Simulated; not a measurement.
Er V, 64 electrons, occupied as [Xe] 4f10.

Method: Dirac Kohn-Sham, HCTH/407, spin-unpolarised, spherical densities, point nucleus; open shells are shared between the two j in proportion to 2j + 1; computed with a radial shooting solver on a logarithmic mesh with Libxc functionals.

Energy parts (hartree):
total: -13104.1528
kinetic: 14465.4814
electron-nucleus: -32297.4005
Hartree: 5013.1966
exchange-correlation: -285.4302

Orbitals (lengths in bohr, moments of r in powers of bohr; r(90%) holds 90 % of the orbital's charge):
orbital	occ.	eigenvalue (hartree)	<1/r>	r(90%)
1s1/2	2	-2107.541	77.55	0.0369
2s1/2	2	-355.9094	18.65	0.134
2p1/2	2	-339.1875	18.63	0.118
2p3/2	4	-305.4979	16.15	0.128
3s1/2	2	-81.44333	6.828	0.330
3p1/2	2	-74.09634	6.745	0.322
3p3/2	4	-67.01355	6.113	0.342
3d3/2	4	-54.44023	6.000	0.313
3d5/2	6	-52.88945	5.846	0.319
4s1/2	2	-17.73894	2.865	0.728
4p1/2	2	-14.79502	2.758	0.750
4p3/2	4	-13.18671	2.540	0.794
4d3/2	4	-8.33100	2.325	0.859
4d5/2	6	-8.03582	2.272	0.875
4f5/2	4.28571	-2.13811	1.784	1.20
4f7/2	5.71429	-2.09215	1.762	1.22
5s1/2	2	-3.67029	1.116	1.72
5p1/2	2	-2.81637	1.004	1.91
5p3/2	4	-2.57683	0.9323	2.03

The highest occupied level is 4f7/2 at -56.930 eV. The density falls to 0.001 e/bohr^3 at r = 2.97 bohr. Summed over all electrons, <r^2> = 30.02 bohr^2, which gives a Langevin (diamagnetic) susceptibility term of -23.8 x 10^-6 cm^3/mol.

Run time: the run behind this took 0.22 s of wall time on one thread (processor not recorded).
